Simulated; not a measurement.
CrCl porphine (C₂₀H₁₂ClCrN₄). The state is a quartet with charge 0. Geometry PBE-D4/def2-SVP.

```xyz
38

C    -2.4032   -3.4462    0.9089
C    -3.3886   -2.6054    0.4550
C    -2.7455   -1.3564    0.1136
C    -3.4097   -0.2378   -0.3936
C    -2.8121    0.9812   -0.7204
C    -3.5233    2.1297   -1.2354
C    -2.5898    3.1161   -1.4348
C    -1.3122    2.5660   -1.0405
C    -0.1014    3.2589   -1.0989
C     1.1417    2.7526   -0.7141
C     2.3815    3.4939   -0.7735
C     3.3667    2.6532   -0.3190
C     2.7248    1.4019    0.0158
C     3.3911    0.2789    0.5105
C     2.7916   -0.9357    0.8493
C     3.5019   -2.0821    1.3703
C     2.5685   -3.0687    1.5690
C     1.2919   -2.5210    1.1685
C     0.0830   -3.2183    1.2141
C    -1.1622   -2.7074    0.8426
N    -1.3892   -1.4304    0.3664
N     1.4426   -1.2152    0.7427
N     1.3657    1.4821   -0.2197
N    -1.4660    1.2669   -0.5961
H    -2.4962   -4.4798    1.2627
H    -4.4629   -2.8019    0.3571
H    -4.4948   -0.3231   -0.5459
H    -4.6042    2.1649   -1.4163
H    -2.7410    4.1336   -1.8143
H    -0.1295    4.2905   -1.4771
H     2.4735    4.5301   -1.1202
H     4.4398    2.8523   -0.2133
H     4.4788    0.3587    0.6469
H     4.5817   -2.1148    1.5581
H     2.7189   -4.0841    1.9547
H     0.1138   -4.2558    1.5755
Cr    0.0239   -0.0531   -0.1505
Cl    0.3505   -0.7744   -2.1982
```

The 6-31G sets use Cartesian d functions. B3LYP takes the VWN-RPA correlation. Single mean-field runs in def2-SVP, def2-TZVP are fitted with def2-universal-jkfit. At HF/def2-TZVP the charge 0 quartet is spin-contaminated (final ⟨S²⟩ up to 5.72, 3.75 for a pure state).

Problem. Estimate the α-spin orbital energies around the gap (eV) with HF/def2-TZVP, PBE-D4/def2-TZVP, r2SCAN-D4/def2-TZVP, B3LYP-D4/6-31G, PBE0-D4/def2-SVP.

Solution. 
| orbital | HF/def2-TZVP | PBE-D4/def2-TZVP | r2SCAN-D4/def2-TZVP | B3LYP-D4/6-31G | PBE0-D4/def2-SVP |
| --- | --- | --- | --- | --- | --- |
| HOMO−9 | -10.89 | -7.21 | -7.44 | -7.87 | -8.28 |
| HOMO−8 | -10.77 | -6.66 | -6.87 | -7.41 | -8.28 |
| HOMO−7 | -10.49 | -6.27 | -6.48 | -7.33 | -7.77 |
| HOMO−6 | -10.33 | -6.08 | -6.29 | -6.94 | -7.36 |
| HOMO−5 | -10.20 | -6.08 | -6.28 | -6.71 | -7.10 |
| HOMO−4 | -9.92 | -5.56 | -6.28 | -6.71 | -7.10 |
| HOMO−3 | -9.76 | -5.34 | -5.45 | -6.08 | -6.64 |
| HOMO−2 | -9.53 | -5.31 | -5.42 | -6.08 | -6.64 |
| HOMO−1 | -7.88 | -4.76 | -5.30 | -5.63 | -5.93 |
| HOMO | -7.34 | -4.76 | -5.30 | -5.55 | -5.93 |
| LUMO | 0.94 | -3.25 | -3.09 | -2.40 | -2.55 |
| LUMO+1 | 1.07 | -3.08 | -3.08 | -2.40 | -2.55 |
| LUMO+2 | 2.33 | -3.08 | -3.08 | -2.12 | -2.29 |
| LUMO+3 | 3.05 | -1.83 | -1.71 | -0.85 | -0.92 |
| LUMO+4 | 3.37 | -1.77 | -1.56 | -0.41 | -0.61 |
| LUMO+5 | 4.08 | -0.14 | 0.08 | 1.08 | 1.04 |
| β HOMO | -7.35 | -5.28 | -5.37 | -5.56 | -5.85 |
| β LUMO | 0.89 | -3.29 | -3.24 | -2.58 | -2.70 |

Cost: 5 timed runs behind this (inputs of 38 atoms) took 9.6 to 22 s of wall time each (median 16 s), on one NVIDIA H100 GPU, with 2 threads of AMD EPYC 7R13. Of these: PBE0-D4/def2-SVP single point, 9.6 s; B3LYP-D4/6-31G single point, 12 s; PBE-D4/def2-TZVP single point, 16 s; r2SCAN-D4/def2-TZVP single point, 21 s. Launch command: `dft run in.yaml --threads 2 --pin off --events-out ev --progress --plain --max-ram 32768MiB --backend cuda --devices 0, --max-vram 18GiB`. Each time covers all that its run computed. The hosts and some GPUs were shared with other jobs. The program was a development build.
